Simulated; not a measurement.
The ytterbium ion Yb2+, 68 electrons, occupied as [Xe] 4f14.

Method: Dirac Kohn-Sham, PBE, spin-unpolarised, spherical densities, finite nucleus; Fermi nuclear charge, rms radius 5.3108 fm; computed with a radial shooting solver on a logarithmic mesh with Libxc functionals.

Energy parts (eV):
total: -382961.98
kinetic: 425321.98
electron-nucleus: -949928.34
Hartree: 149653.22
exchange-correlation: -8008.84

Orbitals (lengths in bohr, moments of r in powers of bohr; r(max) is where P^2 peaks):
| orbital | occ. | eigenvalue (eV) | <1/r> | r(max) |
|---|---|---|---|---|
| 1s1/2 | 2 | -61164.80 | 80.61 | 0.01237 |
| 2s1/2 | 2 | -10369.12 | 19.46 | 0.07077 |
| 2p1/2 | 2 | -9892.197 | 19.44 | 0.05296 |
| 2p3/2 | 4 | -8845.183 | 16.69 | 0.05938 |
| 3s1/2 | 2 | -2348.315 | 7.134 | 0.1997 |
| 3p1/2 | 2 | -2137.566 | 7.051 | 0.1874 |
| 3p3/2 | 4 | -1915.329 | 6.345 | 0.2008 |
| 3d3/2 | 4 | -1556.236 | 6.234 | 0.1581 |
| 3d5/2 | 6 | -1507.679 | 6.063 | 0.1618 |
| 4s1/2 | 2 | -473.6491 | 2.985 | 0.4556 |
| 4p1/2 | 2 | -388.3229 | 2.874 | 0.4569 |
| 4p3/2 | 4 | -338.0391 | 2.629 | 0.4853 |
| 4d3/2 | 4 | -197.6428 | 2.406 | 0.4860 |
| 4d5/2 | 6 | -188.4909 | 2.346 | 0.4952 |
| 4f5/2 | 6 | -18.3530 | 1.753 | 0.4807 |
| 4f7/2 | 8 | -17.0333 | 1.719 | 0.4863 |
| 5s1/2 | 2 | -69.5754 | 1.105 | 1.072 |
| 5p1/2 | 2 | -46.5284 | 0.9679 | 1.170 |
| 5p3/2 | 4 | -40.3985 | 0.8819 | 1.261 |
| 5d3/2 | 0 | -13.6049 | 0.5385 | 1.825 |
| 5d5/2 | 0 | -13.2292 | 0.5226 | 1.882 |
| 6s1/2 | 0 | -15.2488 | 0.3910 | 2.894 |

The highest occupied level is 4f7/2 at -17.033 eV. The electron density at the nucleus is 1.027e+06 e/bohr^3.

Cost: the run behind this needed 0.22 s (wall time) on one thread (processor not recorded).
